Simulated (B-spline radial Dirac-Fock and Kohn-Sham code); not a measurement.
Magnetic form factor of the 5d shell of Ra¹⁴⁺

System: Ra¹⁴⁺, configuration [Xe] 4f14 5d6.

Level of theory: Dirac-Fock densities; a radial B-spline solver. ⟨j_K⟩ is the integral of the 5d radial density with the spherical Bessel function j_K(4πsr), s = sin θ/λ.

```csv
s (Å⁻¹),⟨j0⟩,⟨j2⟩,⟨j4⟩
0,1.0000,0.0000,0.0000
0.06,0.9757,0.0097,0.0000
0.07,0.9670,0.0131,0.0001
0.09,0.9460,0.0214,0.0002
0.11,0.9202,0.0314,0.0004
0.14,0.8736,0.0493,0.0009
0.18,0.7985,0.0773,0.0024
0.22,0.7124,0.1080,0.0050
0.28,0.5715,0.1545,0.0119
0.35,0.4057,0.2012,0.0249
0.44,0.2179,0.2372,0.0490
0.55,0.0572,0.2366,0.0838
0.69,-0.0315,0.1802,0.1203
0.87,-0.0238,0.0808,0.1310
1.1,0.0291,0.0021,0.0916
1.38,0.0442,-0.0076,0.0295
```

Radial moments of the shell: ⟨r²⟩ = 0.9265, ⟨r⁴⟩ = 1.228, ⟨r⁶⟩ = 2.166 in powers of bohr.

Values without a named source are computed, but for edge energies of neutral atoms, which are taken from tables.
